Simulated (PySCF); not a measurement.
How methods differ on the ionisation energy of Hs⁷²⁺

Hs⁷²⁺ [Kr] (1S) → Hs⁷³⁺ [Ar] 3d10 4s2 4p5 (2P), as a difference of total energies. Computed with PySCF 2.14 in an even-tempered Gaussian basis (17 s from 14 bohr⁻², ratio 2.5; 11 p from 18 bohr⁻², ratio 2.5; 7 d from 31 bohr⁻², ratio 2.5; 4 f from 85 bohr⁻², ratio 2.7; 4 g from 130 bohr⁻², ratio 2.7), with no relativity, point nucleus. Correlated levels: outer shells: [Ne] frozen; virtual orbitals above 40 to 60 times the deepest correlated orbital energy dropped. The calculations carry no spin-orbit coupling.

| method | ionisation energy (eV) |
| --- | --- |
| UHF | 5520.4 |
| LDA | 5523.5 |
| PBE | 5522.9 |
| PBE0 | 5522.8 |
| r2SCAN | 5523.2 |
| M06 | 5523.0 |
| M06-2X | 5523.1 |
| MP2 (outer shells) | 5522.1 |
| SCS-MP2 (outer shells) | 5521.8 |

A first-order spin-orbit estimate (lowest level to lowest level, LS coupling) adds -99.464 eV.

All relativistic terms are absent from these numbers, so their closeness to the reference says little about the methods.

For comparison: 5700 ± 70 eV (theoretical estimate listed by NIST; NIST Atomic Spectra Database, ionization energies).
